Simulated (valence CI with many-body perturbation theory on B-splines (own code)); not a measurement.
**Forbidden lines of No⁵³⁺**

Level of theory: valence CI with perturbative core correlation (CI+MBPT): three valence electrons over a frozen Dirac-Fock core [Kr] 4d10, radial functions for each j: 7 s, 7 p, 7 d, 7 f, 4 g, 2 h, with the one-electron correlation potential Σ1, the two-electron term Σ2, the three-electron term Σ3, Breit, model QED; selected CI, second order for the rest, scaled by the run's own slope (own B-spline code, finite nucleus).

No measured spectrum was set against this ion. As an estimate, large intervals hold to a few tenths of a per cent, small ones and those within an open d or f shell to about a per cent. The list stops below the first excitations out of the core.

Lines 1 to 50 of 120 in falling wavelength, among levels below 287.18 eV, chosen from the decays that carry over 1 % of a level's rate. Wavelengths and rates use the calculated energies. Electric multipoles are in the length gauge, E1 and E2 with the static RPA response of the core. Weak lines are less certain than strong ones. Lines between different terms over intervals too small for the method are left out, as are lines whose strength nearly cancels. The highest levels of a list are the least certain. Branching is blank where the lifetime is uncertain.

Levels are named by their leading jj configuration (3d3/2^4 stands for four electrons in 3d with j = 3/2), which in mixed levels can hold well under half, so a name can repeat and another be missing. Letters in brackets count levels of one name in rising energy.

```
λ vac (Å)                       Upper                       Lower  Type   A (s⁻¹)  Branch %
     3908   (4f5/2^2 4f7/2) J=9/2 [b]  (4f5/2^2 4f7/2) J=11/2 [b]    M1  1.11e+02       1.8
     3301   (4f5/2^2 4f7/2) J=7/2 [a]   (4f5/2^2 4f7/2) J=9/2 [a]    M1  3.87e+02       1.1
     3082      (4f5/2^2 4f7/2) J=15/2      (4f5/2^2 4f7/2) J=13/2    M1  2.65e+02     100.0
     2210             (4f5/2^3) J=5/2             (4f5/2^3) J=3/2    M1  4.69e+01      94.3
     2046   (4f5/2^2 4f7/2) J=9/2 [b]   (4f5/2^2 4f7/2) J=7/2 [b]    M1  1.36e+03      22.0
     1880       (4f5/2^2 4f7/2) J=1/2   (4f5/2^2 4f7/2) J=3/2 [a]    M1  1.06e+03       1.0
     1844   (4f5/2^2 4f7/2) J=3/2 [b]   (4f5/2^2 4f7/2) J=3/2 [a]    M1  1.27e+03       2.5
     1652  (4f5/2^2 4f7/2) J=11/2 [b]      (4f5/2^2 4f7/2) J=13/2    M1  3.40e+02       4.1
     1637      (4f5/2^2 4f7/2) J=13/2  (4f5/2^2 4f7/2) J=11/2 [a]    M1  3.14e+03      99.7
     1517   (4f5/2 4f7/2^2) J=7/2 [c]   (4f5/2 4f7/2^2) J=5/2 [b]    M1  1.98e+03       1.5
     1484      (4f5/2 4f7/2^2) J=17/2      (4f5/2 4f7/2^2) J=15/2    M1  1.58e+03       1.8
     1168  (4f5/2^2 4f7/2) J=11/2 [b]   (4f5/2^2 4f7/2) J=9/2 [a]    M1  9.42e+02      11.3
     1099   (4f5/2 4f7/2^2) J=9/2 [c]   (4f5/2 4f7/2^2) J=9/2 [b]    M1  1.23e+03          
    971.5   (4f5/2^2 4f7/2) J=7/2 [c]   (4f5/2^2 4f7/2) J=9/2 [b]    M1  1.51e+03       2.5
    959.5  (4f5/2 4f7/2^2) J=13/2 [b]  (4f5/2 4f7/2^2) J=13/2 [a]    M1  1.43e+03       1.4
    899.2   (4f5/2^2 4f7/2) J=9/2 [b]   (4f5/2^2 4f7/2) J=9/2 [a]    M1  1.73e+03      27.9
    869.9             (4f5/2^3) J=5/2             (4f5/2^3) J=9/2    E2  2.82e+00       5.7
    822.2  (4f5/2^2 4f7/2) J=11/2 [b]  (4f5/2^2 4f7/2) J=11/2 [a]    M1  9.07e+02      10.9
    812.0   (4f5/2 4f7/2^2) J=9/2 [c]   (4f5/2 4f7/2^2) J=7/2 [a]    M1  2.11e+03          
    782.9   (4f5/2 4f7/2^2) J=7/2 [b]   (4f5/2^2 4f7/2) J=7/2 [c]    M1  2.38e+04      12.5
    760.6   (4f5/2^2 4f7/2) J=7/2 [c]   (4f5/2^2 4f7/2) J=5/2 [b]    M1  1.23e+04      20.7
    730.6   (4f5/2 4f7/2^2) J=9/2 [c]   (4f5/2 4f7/2^2) J=9/2 [a]    M1  1.86e+03          
    708.6   (4f5/2 4f7/2^2) J=5/2 [c]   (4f5/2 4f7/2^2) J=5/2 [b]    M1  9.13e+03          
    689.4   (4f5/2^2 4f7/2) J=5/2 [a]             (4f5/2^3) J=5/2    M1  1.01e+04       8.3
    681.5   (4f5/2 4f7/2^2) J=7/2 [c]   (4f5/2 4f7/2^2) J=7/2 [a]    M1  8.09e+03       6.2
    679.3   (4f5/2^2 4f7/2) J=9/2 [b]  (4f5/2^2 4f7/2) J=11/2 [a]    M1  3.06e+02       4.9
    677.1   (4f5/2^2 4f7/2) J=3/2 [a]             (4f5/2^3) J=5/2    M1  6.26e+03       5.5
    673.3   (4f5/2^2 4f7/2) J=7/2 [a]             (4f5/2^3) J=5/2    M1  2.63e+03       7.4
    672.6   (4f5/2 4f7/2^2) J=9/2 [c]   (4f5/2^2 4f7/2) J=7/2 [c]    M1  7.47e+03          
    661.0  (4f5/2 4f7/2^2) J=11/2 [a]  (4f5/2^2 4f7/2) J=11/2 [b]    M1  7.84e+03       4.6
    650.1   (4f5/2 4f7/2^2) J=5/2 [c]   (4f5/2 4f7/2^2) J=3/2 [b]    M1  2.52e+04          
    636.9   (4f5/2 4f7/2^2) J=7/2 [a]   (4f5/2^2 4f7/2) J=5/2 [b]    M1  3.35e+03       1.4
    622.6   (4f5/2 4f7/2^2) J=9/2 [b]   (4f5/2^2 4f7/2) J=9/2 [b]    M1  4.16e+04          
    607.3  (4f5/2 4f7/2^2) J=13/2 [a]      (4f5/2^2 4f7/2) J=13/2    M1  3.06e+04       8.6
    606.5   (4f5/2 4f7/2^2) J=3/2 [a]   (4f5/2^2 4f7/2) J=3/2 [b]    M1  4.62e+03          
    602.8   (4f5/2 4f7/2^2) J=3/2 [a]   (4f5/2^2 4f7/2) J=5/2 [b]    M1  1.53e+04          
    580.5   (4f5/2 4f7/2^2) J=7/2 [c]   (4f5/2^2 4f7/2) J=7/2 [c]    M1  2.24e+04      17.0
    564.8  (4f5/2 4f7/2^2) J=11/2 [b]   (4f5/2^2 4f7/2) J=9/2 [b]    M1  3.01e+04      20.8
    564.1      (4f5/2 4f7/2^2) J=15/2      (4f5/2^2 4f7/2) J=15/2    M1  7.26e+04          
    563.9   (4f5/2 4f7/2^2) J=7/2 [a]   (4f5/2^2 4f7/2) J=7/2 [b]    M1  2.10e+04       8.5
    553.8   (4f5/2^2 4f7/2) J=7/2 [b]             (4f5/2^3) J=5/2    M1  1.44e+05      97.4
    543.9   (4f5/2^2 4f7/2) J=7/2 [c]   (4f5/2^2 4f7/2) J=7/2 [a]    M1  4.69e+03       7.9
    537.7   (4f5/2 4f7/2^2) J=5/2 [a]   (4f5/2^2 4f7/2) J=3/2 [b]    M1  1.72e+04       9.8
    533.8   (4f5/2^2 4f7/2) J=7/2 [c]   (4f5/2^2 4f7/2) J=5/2 [a]    M1  2.52e+04      42.3
    525.5   (4f5/2^2 4f7/2) J=5/2 [a]             (4f5/2^3) J=3/2    M1  1.11e+05      91.7
    518.3   (4f5/2^2 4f7/2) J=3/2 [a]             (4f5/2^3) J=3/2    M1  1.07e+05      94.5
    511.1   (4f5/2 4f7/2^2) J=9/2 [a]   (4f5/2^2 4f7/2) J=7/2 [a]    M1  6.59e+04      22.1
    507.5            (4f7/2^3) J=15/2      (4f5/2 4f7/2^2) J=15/2    M1  9.62e+04      26.6
    507.1  (4f5/2^2 4f7/2) J=11/2 [a]             (4f5/2^3) J=9/2    M1  2.23e+05     100.0
    497.7   (4f5/2^2 4f7/2) J=5/2 [b]             (4f5/2^3) J=5/2    M1  8.32e+04      58.3
```

The run behind this took 41 s of wall time on one thread of Intel Xeon at 2.3 GHz. The host was shared, so the time is rough.
